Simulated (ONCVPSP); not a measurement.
# Logarithmic derivatives: Am (Z = 95), ONCV

ONCVPSP 4.0.1 input, shortened (lines: element, Z, core and valence counts, functional; n l f; lmax; l rc ep ncon nbas qcut; lloc lpopt rc5 dvloc0; l nproj debl; icmod fcfact rcfact), PBE, scalar-relativistic:

```
  Am 95.00   13    5        4      upf
    1    0    2.00
    2    0    2.00
    2    1    6.00
    3    0    2.00
    3    1    6.00
    3    2   10.00
    4    0    2.00
    4    1    6.00
    4    2   10.00
    4    3   14.00
    5    0    2.00
    5    1    6.00
    5    2   10.00
    5    3    6.50
    6    0    2.00
    6    1    6.00
    6    2    0.50
    7    0    2.00
    3
    0    2.25    0.00    4    8    6.20
    1    1.65    0.00    3    6    4.10
    2    2.85    0.00    4    9    4.00
    3    1.55    0.00    5    9    9.90
    4    2    1.30    6.00
    0    2    2.80
    1    2    3.00
    2    2    3.60
    3    2    0.60
    2    0.65    0.80
```

The phase is arctan(r·R′/R) of the radial function R(r), unwrapped; energies in Ha, scanned from -3 to 5 Ha. A pole is an energy at which the radial function vanishes at the test radius. The pseudo phase is shifted by a multiple of π to meet the all-electron one at the reference energy, and phase errors are pseudo minus all-electron; the curves can meet again beyond the range given. Levels narrower than the energy grid can be missing from the lists of poles.

```tsv
channel	radius (bohr)	reference energy (Ha)	poles, all-electron	poles, pseudo	unbroken range about the reference energy with phases within 0.05 rad	phase error 1 Ha above the reference energy (rad)
s	2.28	-0.15	-1.72, 3.60	-1.72, 3.56	the whole range	-0.001
p	1.67	-0.89	1.97	1.97	the whole range	-0.000
d	2.89	-0.06	0.52, 3.78	0.52, 3.78	below 1.6	-0.003
f	1.58	-0.16	0.79	0.79	the whole range	+0.000
```

Phases in the p channel:

```
E (Ha)  all-electron  pseudo
 -2.98         0.975   0.972
 -2.76         0.894   0.891
 -2.54         0.787   0.784
 -2.32         0.641   0.638
 -2.10         0.439   0.436
 -1.88         0.171   0.169
 -1.66        -0.148  -0.149
 -1.44        -0.463  -0.464
 -1.22        -0.725  -0.725
 -1.00        -0.920  -0.920
 -0.78        -1.062  -1.062
 -0.56        -1.167  -1.167
 -0.34        -1.246  -1.246
 -0.12        -1.308  -1.308
  0.10        -1.357  -1.357
  0.32        -1.397  -1.397
  0.54        -1.431  -1.431
  0.76        -1.460  -1.460
  0.98        -1.485  -1.485
  1.20        -1.507  -1.507
  1.42        -1.527  -1.527
  1.64        -1.546  -1.546
  1.86        -1.563  -1.563
  2.08        -1.579  -1.579
  2.30        -1.595  -1.595
  2.52        -1.609  -1.609
  2.74        -1.624  -1.624
  2.96        -1.639  -1.639
  3.18        -1.654  -1.654
  3.40        -1.669  -1.670
  3.62        -1.685  -1.686
  3.84        -1.702  -1.704
  4.06        -1.720  -1.723
  4.28        -1.740  -1.745
  4.50        -1.763  -1.770
  4.72        -1.788  -1.798
  4.94        -1.818  -1.833
```

Cost: the ONCVPSP run behind this took 6.9 s of wall time on one thread (processor not recorded).
